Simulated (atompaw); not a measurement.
## antimony (Sb): PAW (atompaw) pseudisation with PBEsol, scalar-relativistic reference atom.

- Element: Sb
- Generator: atompaw 4.2.0.5
- Type: PAW
- Functional: PBEsol
- Relativity: scalar-relativistic
- Frozen core: [Kr] 4d10
- Valence charge: 5
- Reference configuration: 5s2 5p3
- Partial waves: 5s (bound); 5s channel at -0.4 Ry; 5p (bound); 5p channel at 4.4 Ry; 5d channel at 0.1 Ry; 5d channel at 1.65 Ry
- Local potential: troulliermartins scheme with l = 3 at -0.5 Ry, radius 1.65 bohr
- Core correction: smooth core density matched at 1.35 bohr
- Augmentation charge: gaussian compensation charge, radius 1.65 bohr; PAW radius 2.25 bohr; waves and projectors: bloechl

(1) Is a potential produced?

Results:

(1) No. atompaw 4.2.0.5 stopped with "atompaw: The overlap operator has at least one negative eigenvalue!": the overlap operator built from these waves and projectors is not positive definite.

Cost: the atompaw run behind this lasted 4.3 s of wall time on one thread (processor not recorded).
